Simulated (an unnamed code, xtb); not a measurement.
**C3H11N3Si: 4 structures ranked**

4 gas-phase structures of C3H11N3Si, from a drawn sample of its isomers (lower ones may exist). Each was relaxed with GFN2-xTB; where two conformers were screened, the lower at r2SCAN-D4/def2-SVP is listed:

A. `N[Si@@H]1CNCCN1`, a singlet
B. `CN1CCN[Si@@H]1N`, a singlet
C. `NC[SiH]1NCCN1`, a singlet
D. `CN[SiH]1NCCN1`, a singlet

**Question.** Estimate their order in r2SCAN-D4/def2-SVP energy at these geometries, lowest first.

**Answer.** Calculated order at r2SCAN-D4/def2-SVP: B (0.000), D (0.202), A (0.587), C (0.968) eV.

Energies above the lowest of each column, in eV; the last columns are at PBE0-D3(BJ)/def2-SVP geometries and were run for some of them only (a dash: not run or not comparable):

| structure | GFN2-xTB | HF/STO-3G | r2SCAN-D4/def2-SVP | PBE0-D3(BJ)/def2-SVP | CCSD(T)/def2-SVP + ΔMP2/def2-TZVPP |
| --- | --- | --- | --- | --- | --- |
| B | 0.000 | 0.000 | 0.000 | 0.000 | 0.000 |
| D | 0.112 | 0.138 | 0.202 | 0.145 | 0.172 |
| A | 1.036 | 0.446 | 0.587 | 0.583 | – |
| C | 1.195 | 0.797 | 0.968 | – | – |

Every level run on B puts it lowest or level with the lowest. Some further structures that were screened fall inside this span and aren't listed. Flexible structures stand in one conformer each, not always the lowest. Frequencies (GFN2-xTB) were run for B, D alone. ΔMP2 is the change of the MP2 energy from the smaller to the larger basis.

Over these structures GFN2-xTB departs from r2SCAN-D4/def2-SVP by 0.192 eV on average once a common shift is removed. The r2SCAN-D4/def2-SVP energy: about 2.3 s on a shared host (unnamed code).
